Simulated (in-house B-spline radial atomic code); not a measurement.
**Ra: [Rn] 7s2**

Level of theory: Dirac-Kohn-Sham LDA exchange-only, spherical fractional occupations, Fermi nucleus of rms radius 5.7211 fm; calculated with a B-spline radial code for spherical atoms.

Z_r = [3n² - l(l+1)]/(2<r>); Z_e = n√(-2ε); the last column is Slater's effective charge. Values are occupation-weighted means over j. An effective charge above Z reflects the relativistic contraction of the inner shells.

```csv
shell,electrons,ε (eV),<r> (bohr),Z_r,Z_e,Slater
1s,2,-103820,0.01458,102.90,87.35,87.70
2s,2,-19062,0.0605,99.17,74.86,83.85
2p,6,-16325,0.05568,89.80,69.28,83.85
3s,2,-4725.6,0.1574,85.79,55.91,76.75
3p,6,-3942.9,0.1598,78.24,51.07,76.75
3d,10,-3105.6,0.1463,71.76,45.32,66.85
4s,2,-1156.7,0.344,69.76,36.88,60.25
4p,6,-896.67,0.367,62.67,32.47,60.25
4d,10,-588.07,0.3847,54.59,26.30,48.85
4f,14,-269.6,0.3884,46.34,17.81,37.45
5s,2,-239.56,0.7324,51.20,20.98,30.35
5p,6,-160.57,0.8225,44.38,17.18,30.35
5d,10,-67.37,0.9992,34.53,11.13,16.85
6s,2,-33.657,1.679,32.16,9.44,10.25
6p,6,-15.951,2.1,25.24,6.50,10.25
7s,2,-2.6375,4.845,15.17,3.08,2.85
```

The least bound orbital is 7s1/2 at -2.637 eV, and it is also the most diffuse (<r> = 4.845 bohr).

Spin-orbit splittings of the orbital energies (j = l + 1/2 above j = l - 1/2 when positive): 2p 3072 eV, 3p 699 eV, 3d 145.1 eV, 4p 178.2 eV, 4d 33.11 eV, 4f 8.231 eV, 5p 39.34 eV, 5d 5.567 eV, 6p 5.641 eV.

For the 1s electron the small component carries 11.5 % of the norm, the zero-frequency Breit interaction raises the level by 437.3 eV, self-energy by 292.7 eV, and vacuum polarisation lowers it by 68.47 eV.

The density falls to 0.001 bohr⁻³ at 5.515 bohr; Σ<r²> = 112.79 bohr² gives, by the non-relativistic formula and without the paramagnetism of open shells, a Langevin diamagnetic susceptibility of -89.33×10⁻⁶ cm³/mol.

The calculation behind this took 4.2 s of wall time on one thread (processor not recorded).
